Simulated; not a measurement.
The Ga1–H2 bond of FGaH4O (SMILES O.[F][GaH2]) is stretched (multiplicity 1, the rest rigid).
Geometry at rest (charge 0, multiplicity 1):
```xyz
7

Ga     0.3546    -0.4193    -0.0457
H      0.6278    -1.1926     1.2783
H      1.2666    -0.1870    -1.2956
F     -1.4140    -0.2832    -0.4327
O      0.0384     1.6280     0.6115
H     -0.9085     1.5997     0.3859
H      0.4416     2.3020     0.0500
```

Frozen-core correlation. Filled d and f shells under p-block atoms count as core.

Codes used: the program with Gaussian orbitals.

FIC-MRCISD+Q on CASSCF(2,2)/cc-pVTZ, total energies (hartree):

```json
[
 {"R (Å)": "1.557", "CASSCF": "-2100.052023", "MRCISD": "-2100.601118", "weight c² of the reference": "0.89796"},
 {"R (Å)": "2.726", "CASSCF": "-2099.967201", "MRCISD": "-2100.507942", "weight c² of the reference": "0.89909"},
 {"R (Å)": "4.984", "CASSCF": "-2099.929703", "MRCISD": "-2100.466663", "weight c² of the reference": "0.90040"}
]
```

Problem. Add the Davidson correction (E_MRCISD − E_CASSCF)(1 − c²)/c² and give the energies above the first point at the three levels.

Solution. 
Corrections (hartree): -0.062399, -0.060689, -0.059399. Above the first point (kcal/mol):
- R = 2.726 Å: CASSCF 53.2, MRCISD 58.5, with the correction 59.5
- R = 4.984 Å: CASSCF 76.8, MRCISD 84.4, with the correction 86.3
